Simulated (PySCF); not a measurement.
H$_{8}$Al$_{2}$N$_{2}$, singlet, geometry from GFN2-xTB (such geometries of metal compounds can be far from the true shape); PySCF with DF-HF/def2-SVP.

Here is a job for PySCF.
```python
from pyscf import gto, scf

mol = gto.Mole()
mol.atom = '''
    Al    1.39949262   -0.05426452   -0.08274767
    Al   -1.40111395    0.05296653   -0.04945354
    N     0.05337804    1.37265643    0.06906683
    H     0.07660763    2.17480882   -0.56043430
    H     0.07974619    1.76790285    1.01410143
    H     2.23319363   -0.07263054    1.22511740
    H     2.02818604   -0.09276494   -1.49292128
    N    -0.05133783   -1.37102310    0.09728935
    H    -0.08980404   -2.18537348   -0.51558383
    H    -0.05442858   -1.74763430    1.05026356
    H    -2.20249696    0.09720542    1.27784972
    H    -2.06420809    0.06392672   -1.44427014
'''
mol.basis = 'def2-svp'
mol.verbose = 4
mol.build()

mf = scf.RHF(mol)
mf.diis = False
mf.damp = 0.3
mf.diis_start_cycle = 200
mf.max_cycle = 150
mf = mf.density_fit(auxbasis='def2-universal-jkfit')
mf.kernel()
```

### Question
Write the output that PySCF gives for this input, abridged.

### Answer

```
PySCF version 2.14.0

[INPUT] verbose = 4
[INPUT] num. atoms = 12
[INPUT] num. electrons = 48
[INPUT] charge = 0
[INPUT] spin (= nelec alpha-beta = 2S) = 0
[INPUT] symmetry False subgroup None
[INPUT] Mole.unit = angstrom
[INPUT] Symbol           X                Y                Z      unit          X                Y                Z       unit  Magmom
[INPUT]  1 Al     1.399492620000  -0.054264520000  -0.082747670000 AA    2.644657765150  -0.102545081081  -0.156370433746 Bohr   0.0
[INPUT]  2 Al    -1.401113950000   0.052966530000  -0.049453540000 AA   -2.647721634808   0.100092235469  -0.093453646490 Bohr   0.0
[INPUT]  3 N      0.053378040000   1.372656430000   0.069066830000 AA    0.100869876666   2.593944715823   0.130517392992 Bohr   0.0
[INPUT]  4 H      0.076607630000   2.174808820000  -0.560434300000 AA    0.144767439752   4.109793043089  -1.059067337812 Bohr   0.0
[INPUT]  5 H      0.079746190000   1.767902850000   1.014101430000 AA    0.150698458578   3.340852201338   1.916373965230 Bohr   0.0
[INPUT]  6 H      2.233193630000  -0.072630540000   1.225117400000 AA    4.220124343823  -0.137251828879   2.315136356439 Bohr   0.0
[INPUT]  7 H      2.028186040000  -0.092764940000  -1.492921280000 AA    3.832716145266  -0.175300330562  -2.821212344735 Bohr   0.0
[INPUT]  8 N     -0.051337830000  -1.371023100000   0.097289350000 AA   -0.097014438529  -2.590858169452   0.183850226337 Bohr   0.0
[INPUT]  9 H     -0.089804040000  -2.185373480000  -0.515583830000 AA   -0.169705040479  -4.129757357088  -0.974312232954 Bohr   0.0
[INPUT] 10 H     -0.054428580000  -1.747634300000   1.050263560000 AA   -0.102855109549  -3.302550192896   1.984710487011 Bohr   0.0
[INPUT] 11 H     -2.202496960000   0.097205420000   1.277849720000 AA   -4.162116044587   0.183691621623   2.414785999152 Bohr   0.0
[INPUT] 12 H     -2.064208090000   0.063926720000  -1.444270140000 AA   -3.900787954212   0.120803992842  -2.729275014487 Bohr   0.0

nuclear repulsion = 219.40907313917
number of shells = 52
number of NR pGTOs = 176
number of NR cGTOs = 104
basis = def2-svp
ecp = {}

******** <class 'pyscf.df.df_jk.DFRHF'> ********
method = DFRHF
initial guess = minao
damping factor = 0.3
level_shift factor = 0
DIIS disabled
SCF conv_tol = 1e-09
SCF conv_tol_grad = None
SCF max_cycles = 150
direct_scf = False
Set gradient conv threshold to 3.16228e-05
Initial guess from minao.
******** <class 'pyscf.df.df.DF'> ********
auxbasis = def2-universal-jkfit
init E= -597.211526220362
  HOMO = -0.317327615705649  LUMO = 0.0486956393915801  gap/eV = 9.96000
cycle= 1 E= -597.238919440173  delta_E= -0.0274  |g|= 0.344  |ddm|= 3.01
  HOMO = -0.381406731764822  LUMO = 0.091117747603576  gap/eV = 12.85805
cycle= 2 E= -597.278783353426  delta_E= -0.0399  |g|= 0.139  |ddm|= 0.359
  HOMO = -0.402606779766847  LUMO = 0.103445023949489  gap/eV = 13.77037
cycle= 3 E= -597.286514611148  delta_E= -0.00773  |g|= 0.0653  |ddm|= 0.163
  HOMO = -0.408679229375893  LUMO = 0.108433909769956  gap/eV = 14.07137
cycle= 4 E= -597.288241373227  delta_E= -0.00173  |g|= 0.0309  |ddm|= 0.0779
  HOMO = -0.41067069030944  LUMO = 0.110349566693512  gap/eV = 14.17768
cycle= 5 E= -597.288645366848  delta_E= -0.000404  |g|= 0.015  |ddm|= 0.0386
  HOMO = -0.411333898757293  LUMO = 0.111132347855315  gap/eV = 14.21703
cycle= 6 E= -597.288742888692  delta_E= -9.75e-05  |g|= 0.00736  |ddm|= 0.0194
  HOMO = -0.411575754226249  LUMO = 0.111457012916482  gap/eV = 14.23245
cycle= 7 E= -597.288767086916  delta_E= -2.42e-05  |g|= 0.00368  |ddm|= 0.00983
  HOMO = -0.411673549680501  LUMO = 0.111595148416814  gap/eV = 14.23887
cycle= 8 E= -597.288773253845  delta_E= -6.17e-06  |g|= 0.00187  |ddm|= 0.00505
  HOMO = -0.411717827627535  LUMO = 0.111655161040546  gap/eV = 14.24170
cycle= 9 E= -597.288774868929  delta_E= -1.62e-06  |g|= 0.000961  |ddm|= 0.00262
  HOMO = -0.411739824949731  LUMO = 0.111681784363225  gap/eV = 14.24303
cycle= 10 E= -597.288775304105  delta_E= -4.35e-07  |g|= 0.000504  |ddm|= 0.00138
  HOMO = -0.411751477720681  LUMO = 0.11169383140111  gap/eV = 14.24367
cycle= 11 E= -597.288775424904  delta_E= -1.21e-07  |g|= 0.000268  |ddm|= 0.000737
  HOMO = -0.411757894617752  LUMO = 0.111699388701235  gap/eV = 14.24400
cycle= 12 E= -597.288775459463  delta_E= -3.46e-08  |g|= 0.000145  |ddm|= 0.000399
  HOMO = -0.411761506690666  LUMO = 0.111702001646183  gap/eV = 14.24417
cycle= 13 E= -597.288775469662  delta_E= -1.02e-08  |g|= 7.97e-05  |ddm|= 0.000219
  HOMO = -0.411763565291646  LUMO = 0.111703254304633  gap/eV = 14.24426
cycle= 14 E= -597.288775472754  delta_E= -3.09e-09  |g|= 4.45e-05  |ddm|= 0.000122
  HOMO = -0.411764747366688  LUMO = 0.11170386712828  gap/eV = 14.24431
cycle= 15 E= -597.288775473722  delta_E= -9.68e-10  |g|= 2.51e-05  |ddm|= 6.86e-05
  HOMO = -0.411765722063703  LUMO = 0.111704304702909  gap/eV = 14.24434
Extra cycle  E= -597.288775474111  delta_E= -3.89e-10  |g|= 9.8e-06  |ddm|= 5.57e-05
converged SCF energy = -597.288775474111
```
